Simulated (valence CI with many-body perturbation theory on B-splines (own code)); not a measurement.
## Forbidden lines of Fm XXVIII

Computed by valence CI with perturbative core correlation (CI+MBPT): five valence electrons over a frozen Dirac-Fock core [Xe] 4f14, radial functions for each j: 7 s, 7 p, 8 d, 6 f, 4 g, 1 h, with the one-electron correlation potential Σ1, the two-electron term Σ2, the three-electron term Σ3, Breit, model QED; selected CI, second order for the rest (own B-spline code, finite nucleus).

No measured spectrum was set against this ion. As an estimate, large intervals hold to a few tenths of a per cent, small ones and those within an open d or f shell to about a per cent. Only levels of the ground parity were solved; by the run's estimate the other parity begins above the list, which can be wrong where configurations are misplaced.

Lines 51 to 100 of 120 in falling wavelength, among levels below 637450 cm⁻¹, chosen from the decays that carry over 1 % of a level's rate. Wavelengths and rates use the calculated energies. Electric multipoles are in the length gauge, E1 and E2 with the static RPA response of the core. Weak lines are less certain than strong ones. Lines between different terms over intervals too small for the method are left out, as are lines whose strength nearly cancels. The highest levels of a list are the least certain.

Levels are named by their leading jj configuration (3d3/2^4 stands for four electrons in 3d with j = 3/2), which in mixed levels can hold well under half, so a name can repeat and another be missing. Letters in brackets count levels of one name in rising energy.

```csv
λ vac (Å),Upper,Lower,Type,A (s⁻¹),Branch %
680.6,(5d3/2 5d5/2^4) J=7/2 [a],(5d3/2^2 5d5/2^3) J=5/2 [b],M1,2.18e+04,16.1
676.4,(5d3/2 5d5/2^4) J=9/2,(5d3/2^2 5d5/2^3) J=7/2 [b],M1,1.27e+04,13.3
675.9,(5d3/2 5d5/2^4) J=5/2 [a],(5d3/2^2 5d5/2^3) J=7/2 [a],M1,3.08e+04,15.7
675.5,(5d3/2^2 5d5/2^3) J=13/2,(5d3/2^3 5d5/2^2) J=11/2,M1,9.60e+03,99.3
675.0,(5d3/2^3 5d5/2^2) J=3/2 [a],(5d3/2^4 5d5/2) J=5/2,M1,6.36e+04,100.0
667.4,(5d3/2^2 5d5/2^3) J=3/2 [b],(5d3/2^3 5d5/2^2) J=1/2,M1,5.05e+03,14.8
661.3,(5d3/2 5d5/2^4) J=9/2,(5d3/2^2 5d5/2^3) J=9/2 [b],M1,3.83e+04,40.1
659.0,(5d3/2 5d5/2^4) J=3/2 [a],(5d3/2^2 5d5/2^3) J=5/2 [b],M1,1.91e+04,11.5
656.9,(5d3/2^2 5d5/2^3) J=3/2 [a],(5d3/2^3 5d5/2^2) J=3/2 [a],M1,5.74e+04,46.7
654.7,(5d3/2^2 5d5/2^3) J=7/2 [b],(5d3/2^3 5d5/2^2) J=5/2 [b],M1,1.24e+03,5.1
654.0,(5d3/2 5d5/2^4) J=5/2 [b],(5d3/2^2 5d5/2^3) J=3/2 [b],M1,2.37e+04,22.1
652.3,(5d3/2 5d5/2^4) J=3/2 [a],(5d3/2^2 5d5/2^3) J=3/2 [a],M1,6.67e+04,39.9
650.3,(5d3/2^2 5d5/2^3) J=5/2 [b],(5d3/2^3 5d5/2^2) J=3/2 [a],M1,9.65e+03,14.3
645.2,(5d3/2^2 5d5/2^3) J=5/2 [c],(5d3/2^3 5d5/2^2) J=5/2 [b],M1,2.06e+03,2.4
641.7,(5d3/2^2 5d5/2^3) J=9/2 [b],(5d3/2^3 5d5/2^2) J=9/2,M1,4.61e+04,56.4
641.1,(5d3/2 5d5/2^4) J=11/2,(5d3/2^2 5d5/2^3) J=13/2,M1,1.47e+04,13.7
639.8,(5d3/2^2 5d5/2^3) J=3/2 [b],(5d3/2^3 5d5/2^2) J=5/2 [b],M1,1.61e+04,47.2
638.0,(5d3/2^2 5d5/2^3) J=5/2 [b],(5d3/2^3 5d5/2^2) J=7/2 [a],M1,2.18e+04,32.3
629.9,(5d3/2 5d5/2^4) J=3/2 [a],(5d3/2^2 5d5/2^3) J=1/2 [a],M1,4.97e+04,29.7
628.1,(5d3/2^2 5d5/2^3) J=7/2 [b],(5d3/2^3 5d5/2^2) J=9/2,M1,1.34e+04,54.9
625.8,(5d3/2^3 5d5/2^2) J=9/2,(5d3/2^4 5d5/2) J=5/2,E2,5.48e+01,61.6
625.0,(5d3/2 5d5/2^4) J=7/2 [a],(5d3/2^2 5d5/2^3) J=9/2 [a],M1,4.44e+04,33.0
620.1,(5d3/2^2 5d5/2^3) J=7/2 [c],(5d3/2^3 5d5/2^2) J=7/2 [b],M1,1.75e+04,39.4
619.5,(5d3/2^2 5d5/2^3) J=1/2 [b],(5d3/2^3 5d5/2^2) J=1/2,M1,2.81e+04,44.2
618.9,(5d3/2^2 5d5/2^3) J=7/2 [a],(5d3/2^3 5d5/2^2) J=5/2 [a],M1,1.70e+04,24.4
608.5,(5d3/2^2 5d5/2^3) J=9/2 [b],(5d3/2^3 5d5/2^2) J=11/2,M1,1.50e+04,18.4
602.8,(5d3/2 5d5/2^4) J=5/2 [a],(5d3/2^2 5d5/2^3) J=5/2 [a],M1,1.49e+05,75.9
601.5,(5d3/2^3 5d5/2^2) J=5/2 [b],(5d3/2^4 5d5/2) J=5/2,M1,9.76e+02,48.8
601.5,(5d3/2^3 5d5/2^2) J=5/2 [b],(5d3/2^4 5d5/2) J=5/2,E2,2.73e+02,13.7
600.8,(5d3/2 5d5/2^4) J=11/2,(5d3/2^2 5d5/2^3) J=9/2 [a],M1,1.94e+04,18.1
599.8,(5d3/2 5d5/2^4) J=7/2 [a],(5d3/2^2 5d5/2^3) J=7/2 [a],M1,3.86e+04,28.6
591.4,(5d3/2 5d5/2^4) J=11/2,(5d3/2^2 5d5/2^3) J=11/2,M1,6.23e+04,58.0
586.8,(5d3/2^2 5d5/2^3) J=9/2 [b],(5d3/2^3 5d5/2^2) J=7/2 [a],M1,1.33e+04,16.2
586.7,(5d3/2^2 5d5/2^3) J=7/2 [c],(5d3/2^3 5d5/2^2) J=5/2 [b],M1,8.25e+03,18.5
585.6,(5d3/2^2 5d5/2^3) J=3/2 [c],(5d3/2^3 5d5/2^2) J=3/2 [b],M1,1.10e+04,40.9
578.9,(5d3/2^3 5d5/2^2) J=1/2,(5d3/2^4 5d5/2) J=5/2,E2,1.56e+02,33.1
577.7,(5d3/2^2 5d5/2^3) J=5/2 [c],(5d3/2^3 5d5/2^2) J=3/2 [a],M1,1.29e+04,15.3
576.3,(5d3/2 5d5/2^4) J=5/2 [b],(5d3/2^2 5d5/2^3) J=5/2 [b],M1,3.09e+04,28.7
575.4,(5d3/2^2 5d5/2^3) J=7/2 [b],(5d3/2^3 5d5/2^2) J=7/2 [a],M1,8.73e+02,3.6
573.3,(5d3/2^2 5d5/2^3) J=3/2 [b],(5d3/2^3 5d5/2^2) J=3/2 [a],M1,1.02e+04,29.9
571.2,(5d3/2 5d5/2^4) J=5/2 [b],(5d3/2^2 5d5/2^3) J=3/2 [a],M1,8.71e+03,8.1
570.0,(5d3/2^3 5d5/2^2) J=7/2 [b],(5d3/2^4 5d5/2) J=5/2,M1,1.22e+03,95.0
568.0,(5d3/2^2 5d5/2^3) J=5/2 [c],(5d3/2^3 5d5/2^2) J=7/2 [a],M1,2.98e+04,35.2
565.3,(5d3/2^2 5d5/2^3) J=7/2 [c],(5d3/2^3 5d5/2^2) J=9/2,M1,1.74e+04,39.1
561.9,(5d3/2 5d5/2^4) J=9/2,(5d3/2^2 5d5/2^3) J=9/2 [a],M1,1.45e+03,1.5
561.7,(5d3/2^2 5d5/2^3) J=9/2 [c],(5d3/2^3 5d5/2^2) J=7/2 [b],M1,1.83e+04,74.0
556.4,(5d3/2^2 5d5/2^3) J=5/2 [d],(5d3/2^3 5d5/2^2) J=3/2 [b],M1,1.76e+04,37.2
556.1,(5d3/2^2 5d5/2^3) J=3/2 [a],(5d3/2^3 5d5/2^2) J=5/2 [a],M1,3.59e+04,29.2
553.7,(5d3/2 5d5/2^4) J=9/2,(5d3/2^2 5d5/2^3) J=11/2,M1,1.33e+04,13.9
541.5,(5d3/2 5d5/2^4) J=7/2 [a],(5d3/2^2 5d5/2^3) J=5/2 [a],M1,5.75e+03,4.3
```

The calculation behind this took 5.7 min (wall time) on one thread of Arm Neoverse V1. The host was shared, so the time is rough.
